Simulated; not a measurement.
Eight cases of atomisation energy with Al to Br (electronic energies, kcal/mol), geometries: B3LYP-D3(BJ)/def2-TZVP. Functionals by the program in def2-TZVPD; columns hold the difference against the high level (AFQMC by cisd_afqmc): A = CCSD(T)/CBS(cc-pV(T+d)Z,cc-pV(Q+d)Z) + [CCSDT(Q) - CCSD(T)]/cc-pV(D+d)Z + core + X2C; B = CCSD(T)/CBS(cc-pVQZ,cc-pV5Z) + [CCSDT(Q) - CCSD(T)]/cc-pVTZ; C = CCSD(T)/CBS(cc-pVTZ,cc-pVQZ) + [CCSDT(Q) - CCSD(T)]/cc-pVDZ; D = CCSD(T)/CBS(cc-pVTZ,cc-pVQZ) + [CCSDT(Q) - CCSD(T)]/cc-pVTZ. The cases were drawn at random from those of this class that have a high level and all functionals, leaving out states under which another spin lies or may lie. Left out are anions, K, Ca, elements past Kr, ionisation of Li, Na and Mg, pi-pi* triplets of linear molecules and other triplets made from a closed-shell parent. Runs that doubt their state, and full CI more than 15 mEh from coupled cluster, are set aside; a case stays where another high level and all functionals remain. AFQMC serves as high level only in triple zeta or larger, with a steady walk, a bar under 0.8 kcal/mol and agreement with other high levels or trials where they ran; where none ran, an unstable determinant or (outside 3d species) a high T1 diagnostic also bars it, so strongly correlated cases are thinned. No case was kept or dropped by the size of a functional's miss. Each difference is the functional minus the high level; affinities count positive where energy is released, gaps as the second state minus the first. Radicals and triplets start from unrestricted determinants; spin-orbit coupling is neglected. Correlated methods leave the cores frozen (noble-gas shells, and filled d and f shells in the p block). Rows without X2C or -DK are non-relativistic. CBS(X,Y): correlation extrapolated as X^-3, Hartree-Fock from the larger set (Q,5: extrapolated as (X+1)exp(-9√X)). A bracket is a step between two methods taken in the basis named. The functionals are non-relativistic, so their misses hold any scalar relativity. '+ core + X2C': CCSD(T) terms for core correlation (cc-pwCVTZ, 1s frozen past Ne) and scalar relativity (cc-pVTZ-DK). Where a partner has so few electrons that a lower coupled-cluster level is exact, that level stands in. Spin-orbit terms, left out, reach several kcal/mol for Br and I, and more for heavier atoms.

```csv
case,level,value,PBE,CAM-B3LYP,PBE0
GaOH5 (SMILES O.[GaH3]),B,443.6,-8.4,-1.8,-13.0
H5BGeO (SMILES O[BH][GeH3]),C,612.7,2.2,2.8,-5.5
AlNOH6 (SMILES N.[OH][AlH2]),A,693.7,-8.0,-2.7,-19.1
"GeAsH4 (SMILES [GeH3][AsH], doublet)",D,331.1,-1.8,3.2,-3.7
AlPOH6 (SMILES P.[OH][AlH2]),A,620.9,-11.1,-2.0,-18.2
GaHBr2 (SMILES [Br][GaH][Br]),B,225.7,-4.8,-10.5,-4.8
"CH5OSi (SMILES [SiH3][CH]O, doublet)",A,623.3,4.3,1.4,-5.6
"H2BSO (SMILES B(O)[S], doublet)",A,429.9,10.5,0.6,-0.2
```

Over these rows, PBE: mean -2.1, mean absolute 6.4, median absolute 6.4, largest -11.1; CAM-B3LYP: mean -1.1, mean absolute 3.1, median absolute 2.4, largest -10.5; PBE0: mean -8.8, mean absolute 8.8, median absolute 5.5, largest -19.1 kcal/mol. PBE lies above in 3 and below in 5 of the eight.
